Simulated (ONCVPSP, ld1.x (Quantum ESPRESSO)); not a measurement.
**Pseudopotentials across the periodic table**

Generated with ld1.x 7.5 (TM, RRKJ, ultrasoft, PAW), atompaw 4.2 or ONCVPSP 4.0.1. The cutoff is in Ry: for ld1.x and atompaw files where the sum of valence levels is converged to 10 mRy in a Bessel basis, for ONCV files where the hardest occupied wave has 1 mHa per electron of residual kinetic energy. The error is the largest all-electron minus pseudo excitation energy over each file’s own four to seven test configurations (ionisations up to +4, promotions, holes and added fractions of an electron), all of which were solved. The labels leave out finer settings (local radius, basis sizes, second energies), which also bear on the numbers. Spin-polarised tests are not counted. The rows are a selection from randomly drawn settings: files with unsolved tests, undetermined cutoffs or missed reference levels are left out.

A true bound ghost makes a file unfit for plane-wave use even where its test errors are small: the radial tests pick states by their node count and pass the ghost by.

| element | potential | cutoff (Ry) | largest error (meV) | bound ghosts |
| --- | --- | --- | --- | --- |
| O | ONCV, PBE, scalar-relativistic, rc 0.62/1.56 (sp), local smoothed, core correction yes, reference 2s2 2p3, qcut 8.8/6.6, projectors 1/2 | 292 | +3537 | none |
| O | ONCV, LDA (Perdew-Wang 92), scalar-relativistic, rc 0.90/1.60/1.84 (spd), local s, core correction no, reference 2s2 2p3, qcut 8/10.9/6.3, projectors 0/3/1 | 70 | +678 | none |
| Cu | ONCV, PBEsol, scalar-relativistic, rc 2.10/1.85/0.80 (spd), local smoothed, core correction yes, reference 3d10 4s0.5, qcut 3.5/4.8/11.1, projectors 2/2/1 | 542 | -82 | s, p |
| Se | ONCV, PBE, fully relativistic, rc 1.30/1.60 (sp), local smoothed, core correction yes, reference 4s2 4p2, qcut 5.4/5.4, projectors 2/2 | 24 | -84 | s |
| Au | ONCV, revPBE, scalar-relativistic, rc 1.65/1.10/1.35 (spd), local smoothed, core correction yes, reference 5s2 5p6 5d10 6s0.5, qcut 6.3/7.5/8.3, projectors 2/1/2 | 276 | -25 | s, p |
| Bi | ONCV, revPBE, scalar-relativistic, rc 1.90/2.25/1.10 (spd), local smoothed, core correction no, reference 5d10 6s2 6p3, qcut 2.7/3.3/8.2, projectors 2/2/3 | 76 | -115 | s, p |
| Rn | TM, PBE, scalar-relativistic, rc 1.50/1.80 (sp), local s, core correction yes, reference 6s2 6p5.5 | 60 | -181 | d |

Task: Fill in the row for Zn: ONCV, PBE, scalar-relativistic, rc 1.00/0.80/0.80 (spd), local d, core correction no, reference 3s2 3p6 3d10 4s2, qcut 14.6/20.7/22.6, projectors 2/1/0.

Result: cutoff 329 Ry, largest error -10.0 meV, bound ghosts: none.

Task: Fill in the row for Sc: ONCV, LDA (Perdew-Zunger), non-relativistic, rc 1.55/2.00/2.30 (spd), local smoothed, core correction yes, reference 3s2 3p6 3d1 4s1.5 4p0.5, qcut 6/7.4/6.1, projectors 2/3/2.

Result: cutoff 39 Ry, largest error -1.0 meV, bound ghosts: none.

Run times: 9 timed runs behind this took 1.7 to 4.8 s of wall time each (median 3.8 s), on one thread (processor not recorded).
